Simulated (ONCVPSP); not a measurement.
# Pseudopotentials across the periodic table

Generated with ld1.x 7.5 (TM, RRKJ, ultrasoft, PAW), atompaw 4.2 or ONCVPSP 4.0.1. The cutoff is in Ry: for ld1.x and atompaw files where the sum of valence levels is converged to 10 mRy in a Bessel basis, for ONCV files where the hardest occupied wave has 1 mHa per electron of residual kinetic energy. The error is the largest all-electron minus pseudo excitation energy over each file’s own test configurations (ionisations up to +4, promotions, holes and added fractions of an electron), all of which were solved. The labels leave out finer settings (local radius, basis sizes, second energies), which also bear on the numbers. Spin-polarised tests are not counted. The rows are a selection from randomly drawn settings: files with unsolved tests, undetermined cutoffs or missed reference levels are left out.

A true bound ghost makes a file unfit for plane-wave use even where its test errors are small: the radial tests pick states by their node count and pass the ghost by.

```tsv
element	potential	cutoff (Ry)	largest error (meV)	bound ghosts
Nb	ONCV, LDA (Perdew-Wang 92), scalar-relativistic, rc 1.65/1.25/2.80 (spd), local smoothed, core correction yes, reference 4s2 4p6 4d3, qcut 9.4/6.9/6.1, projectors 2/1/2	77	+41	none
Nd	ONCV, revPBE, fully relativistic, rc 2.40/2.60/2.95 (spd), local smoothed, core correction yes, reference 5s2 5p6 5d1.5 6s1.5, qcut 6.5/5.4/5.5, projectors 2/1/2	23	+62	none
Ra	ONCV, PBE, scalar-relativistic, rc 3.05/3.50/3.65/3.50 (spdf), local smoothed, core correction yes, reference 6s2 6p6 7s2, qcut 4.1/4.5/3/3.3, projectors 2/2/1/1	10	-233	none
Pu	ONCV, PBE, scalar-relativistic, rc 2.35/2.85/4.00/1.85 (spdf), local f, core correction yes, reference 5f5.5 6s2 6p6 6d0.5 7s2, qcut 5.5/3.8/4.5/7.5, projectors 2/3/2/0	53	+25	s
Cm	ONCV, PBE, scalar-relativistic, rc 2.25/1.80/2.60/1.00 (spdf), local smoothed, core correction yes, reference 5f7 6s2 6p6 6d1 7s1.5, qcut 4/5/4.2/12.8, projectors 2/2/3/1	152	-84	s, p
Es	ONCV, LDA (Perdew-Zunger), scalar-relativistic, rc 1.90/1.85/2.65 (spd), local smoothed, core correction yes, reference 6s2 6p6 6d1 7s1, qcut 7.3/4.1/3.8, projectors 2/2/3	73	-175	none
```

(1) Fill in the row for Ra: ONCV, PBE, fully relativistic, rc 3.15/3.50/3.50 (spd), local smoothed, core correction yes, reference 6s2 6p6 7s1, qcut 3.9/3.2/2.7, projectors 3/2/1.

(2) Fill in the row for Br: ONCV, PW91, scalar-relativistic, rc 0.70/0.90/0.80 (spd), local smoothed, core correction yes, reference 3s2 3p6 3d10 4s2 4p3, qcut 21.1/14.2/21.9, projectors 2/3/2.

(3) Fill in the row for Pt: ONCV, PBE, fully relativistic, rc 1.05/1.55/2.10 (spd), local smoothed, core correction yes, reference 5s2 5p6 5d9 6p1, qcut 6.9/9.1/8.7, projectors 2/2/2.

## Answers

(1) cutoff 9 Ry, largest error -9.6 meV, bound ghosts: none.

(2) cutoff 379 Ry, largest error -3.5 meV, bound ghosts: none.

(3) cutoff 368 Ry, largest error -0.7 meV, bound ghosts: none.

Time and hardware: 9 timed runs behind this took 3.6 to 7.9 s of wall time each (median 6.2 s), on one thread (processor not recorded).
